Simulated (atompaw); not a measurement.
**How hard is this Cf PAW (atompaw) potential?**

californium, PAW, made with atompaw 4.2.0.5 (PBE, scalar-relativistic). Core [Xe] 4f14 5d10, reference 5f10 6s2 6p6 6d0 7s1.5 7p0 (charge +0.5). Waves: 6s (bound): rc 1.85 bohr; 7s (bound): rc 3.00 bohr; 6p (bound): rc 3.00 bohr; 7p (bound, empty): rc 3.00 bohr; 6d (bound, empty): rc 3.00 bohr; 6d channel at 1.55 Ry: rc 3.00 bohr; 5f (bound): rc 1.40 bohr; 5f channel at 0.25 Ry: rc 1.40 bohr. Local part: ultrasoft scheme with l = 4 at -0.5 Ry, radius 2.40 bohr. Core correction: smooth core density matched at 1.65 bohr. Augmentation charge: sinc compensation charge, radius 2.85 bohr; PAW radius 3.00 bohr; waves and projectors: modrrkj vanderbiltortho.

The pseudo-atom Hamiltonian at the reference potential is diagonalised in spherical Bessel functions j_l(qr) that vanish at 20 bohr, with q² up to the cutoff. All-electron valence levels (Ry): 6s -4.3719, 7s -0.4827, 6p -2.0084, 7p -0.2119, 6d -0.2534, 5f -0.5314.

Q: How do the lowest levels (Ry) of each channel move with the cutoff, and are there ghosts?

A:

```json
{"cutoff (Ry)": "8", "s #1": "-4.3381", "s #2": "-0.4823", "p #1": "-2.0080", "p #2": "-0.2127", "p #3": "-0.0300", "d #1": "-0.2526", "d #2": "-0.0302", "f #1": "0.0187", "Σ f·Δε (mRy)": "5571.3"}
{"cutoff (Ry)": "21", "s #1": "-4.3716", "s #2": "-0.4827", "p #1": "-2.4779", "p #2": "-2.0084", "p #3": "-0.2119", "d #1": "-0.2534", "d #2": "-0.0304", "f #1": "0.0177", "Σ f·Δε (mRy)": "5491.2"}
{"cutoff (Ry)": "40", "s #1": "-4.3719", "s #2": "-0.4827", "p #1": "-2.4846", "p #2": "-2.0084", "p #3": "-0.2119", "d #1": "-0.2534", "d #2": "-0.0304", "f #1": "-0.4479", "Σ f·Δε (mRy)": "834.9"}
{"cutoff (Ry)": "70", "s #1": "-4.3719", "s #2": "-0.4827", "p #1": "-2.4846", "p #2": "-2.0084", "p #3": "-0.2119", "d #1": "-0.2534", "d #2": "-0.0304", "f #1": "-0.5307", "Σ f·Δε (mRy)": "6.7"}
{"cutoff (Ry)": "110", "s #1": "-4.3719", "s #2": "-0.4827", "p #1": "-2.4846", "p #2": "-2.0084", "p #3": "-0.2119", "d #1": "-0.2534", "d #2": "-0.0304", "f #1": "-0.5312", "Σ f·Δε (mRy)": "1.9"}
{"cutoff (Ry)": "200", "s #1": "-4.3719", "s #2": "-0.4827", "p #1": "-2.4846", "p #2": "-2.0084", "p #3": "-0.2119", "d #1": "-0.2534", "d #2": "-0.0304", "f #1": "-0.5313", "Σ f·Δε (mRy)": "0.3"}
{"cutoff (Ry)": "400", "s #1": "-4.3719", "s #2": "-0.4827", "p #1": "-2.4846", "p #2": "-2.0084", "p #3": "-0.2119", "d #1": "-0.2534", "d #2": "-0.0304", "f #1": "-0.5314", "Σ f·Δε (mRy)": "0.0"}
```

Result: ghost state, extra bound levels that the all-electron valence spectrum of the same l lacks: p at -33.8 eV (a true bound ghost makes a file unfit for plane-wave use); 10 mRy is reached at 70 Ry and 1 mRy at 160 Ry.

The atompaw run behind this took 14 s (wall time) on one thread (processor not recorded).
